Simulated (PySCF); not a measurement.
An unknown gives this computed stick spectrum. The calculation used TDDFT CAM-B3LYP/def2-SVPD, vertical, gas phase, core orbitals frozen in the response (PySCF). Geometries: PBE0-D3(BJ)/def2-SVP, one conformer each. Relativistic effects are left out although some hold elements past zinc. The highest level found (9.19 eV, f 0.013 so far) is left out, since the window may have cut off a degenerate partner.

| state | λ (nm) | f |
| --- | --- | --- |
| S1 | 204.7 | 0.079 |
| S2 | 183.3 | 0.046 |
| S3 | 166.4 | 0.010 |
| S4 | 162.5 | 0.0016 |
| S5 | 159.6 | 0.0000 |
| S6 | 157.5 | 0.0070 |
| S7 | 150.2 | 0.0000 |
| S8 | 146.9 | 0.0019 |
| S9 | 145.4 | 0.023 |
| S10 | 144.6 | 0.053 |
| S11 | 144.4 | 0.045 |
| S12 | 141.0 | 0.016 |
| S13 | 136.3 | 0.063 |
| S14 | 135.1 | 0.016 |

Task: Which structure fits?
A. `[NH2][GeH2][NH2]`
B. `N[CH2][GeH2][SH]`
C. `[CH3][GeH]([CH3])[CH3]`

Result: A. Its S1 lies at 6.06 eV; the nearest of the others has S1 at 5.69 eV. S1 is HOMO→LUMO (92%). Löwdin shares by element: HOMO nitrogen 81% (atoms not listed hold the other 19%); LUMO germanium 43%, nitrogen 18%, hydrogen 8% or more (atoms not listed hold the other 31%). At the same level the other candidates give, for their lowest levels:
- `[CH3][GeH]([CH3])[CH3]`: 157 nm (f 0.144 summed over 2 states); 150 nm (f 0.006); 144 nm (f 0.085); 144 nm (f 0.000); 143 nm (f 0.030 summed over 2 states); T1 7.70 eV; HOMO -9.67, LUMO 1.16 eV
- `N[CH2][GeH2][SH]`: 218 nm (f 0.022); 201 nm (f 0.016); 197 nm (f 0.003); 188 nm (f 0.012); 181 nm (f 0.004); T1 5.26 eV; HOMO -8.15, LUMO 0.84 eV

Orbitals of the list HOMO-3 to LUMO+2 that lie within 0.01 eV of each other are written together with a slash and their weights summed (≥ marks a lower bound); for degenerate orbitals outside that list single weights are arbitrary.
Triplets come from the Tamm–Dancoff approximation.

Cost: 3 timed runs behind this (TDDFT CAM-B3LYP/def2-SVPD; inputs of 9 to 14 atoms) took 13 to 83 s of wall time each, on one thread (processor not recorded).
